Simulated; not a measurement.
Reactions of `O[SiH2]N[SiH3]`.

Computed with an electronic-structure code on PBE0-D4/def2-TZVP structures; ΔE is electronic, products minus reactants. CBS: MP2 limit from def2 TZ/QZ plus the TZ coupled-cluster correction, frozen cores. This one scheme is used for every species, atoms too. For atomizations the MP2-based limit and the directly extrapolated one differ by several kJ/mol either way, and by 10 to 25 for some Ge, Se and Sn compounds, so smaller differences from it don't rank the levels. Functionals use def2-TZVPP. Open shells (•) are unrestricted, without spin–orbit coupling. Spin–orbit coupling would lower the free atoms: a little for O, Si. Bonds to Ga, Ge are less sure, by a few kJ/mol each and by 10 to 20 or more in all where they break to atoms, as the def2 sets lack core-valence functions. Scalar relativity is left out up to krypton. Each species was taken in one conformer, which may not be the lowest. Close contacts that the SMILES don't draw, and that count in the energies: Ga···O 2.24 Å in `O[SiH2][CH2][GaH2]`.

```csv
reaction,MP2/CBS(def2) (kJ/mol),r2SCAN-D4 (kJ/mol),CCSD(T)/CBS(def2) (kJ/mol)
`O[SiH2]N[SiH3]` → 7 H• + N• + O• + 2 Si•,3743,3683,3718
`O[SiH2]N[SiH3]` → `[NH][SiH3]`• + `O[SiH2]`•,540,471,511
`O[SiH2]N[SiH3]` + `[CH3][GaH2]` → `O[SiH2][CH2][GaH2]` + `N[SiH3]`,37,34,37
`O[SiH2]N[SiH3]` + `C=N` → `C=N[SiH2]N[SiH3]` + H₂O,55,61,58
`O[SiH2]N[SiH3]` + H₂ → `[SiH3]N[SiH3]` + H₂O,95,95,89
`O[SiH2]N[SiH3]` + BH₃ → `B[SiH2]O` + `N[SiH3]`,112,95,103
`O[SiH2]N[SiH3]` + `[NH2][GeH2][OH]` → `O[SiH2][NH][GeH2][OH]` + `N[SiH3]`,-10,-11,-10
`O[SiH2]N[SiH3]` + H₂ → `O[SiH3]` + `N[SiH3]`,69,63,62
```

Largest T1 diagnostic: 0.015, for `O[SiH2]`•.

Wall-clock times of runs on species here (2 to 13 atoms): PBE0-D4/def2-TZVPP single point (16 runs), 0.05 to 5.5 s each on 2 to 4 threads, plus one NVIDIA H100 GPU for one of the runs; PBE0-D4/def2-TZVP vibrational analysis (15 runs), 0.15 s to 3.5 min each on 2 to 4 threads, plus one NVIDIA H100 GPU for one of the runs. They ran on various AMD EPYC, Arm Neoverse and Intel Xeon processors (where recorded). Some hosts and some GPUs were shared, and the program was a development build.
